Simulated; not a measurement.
The same ligand exchange along the group B, Al, Ga.

Computed with an electronic-structure code on PBE0-D4/def2-TZVP structures; ΔE is electronic, products minus reactants. CBS: MP2 limit from def2 TZ/QZ plus the TZ coupled-cluster correction, frozen cores. This one scheme is used for every species. DFT in def2-TZVPP. For Ga outer-core shells are correlated without core-valence functions, which leaves a few kJ/mol of doubt a bond. Scalar relativity is left out up to krypton. One conformer a species, not always the lowest.

| reaction | ωB97X-V (eV) | MP2/CBS(def2) (eV) |
| --- | --- | --- |
| `CB([SiH3])S` + NH₃ → `CB(N)S` + SiH₄ | -1.27 | -1.28 |
| `[CH3][Al]([SiH3])[SH]` + NH₃ → `[CH3][Al]([NH2])[SH]` + SiH₄ | -0.87 | -0.96 |
| `[CH3][Ga]([SiH3])[SH]` + NH₃ → `[CH3][Ga]([NH2])[SH]` + SiH₄ | -0.25 | -0.30 |

Question: Give the CCSD(T)/CBS values in the same order. (An estimate is asked.)

Answer: The calculation gave: -1.23, -0.87, -0.24 eV.

Largest T1 diagnostic: 0.014, for `CB([SiH3])S`.

Wall-clock times of runs on species here: PBE0-D4/def2-TZVP vibrational analysis (7 runs), 7.5 s to 3.5 min each. They ran on 2 to 4 threads of various AMD EPYC and Arm Neoverse processors (where recorded), plus one NVIDIA H100 GPU for one of the runs. Some shared hosts and GPUs; development build.
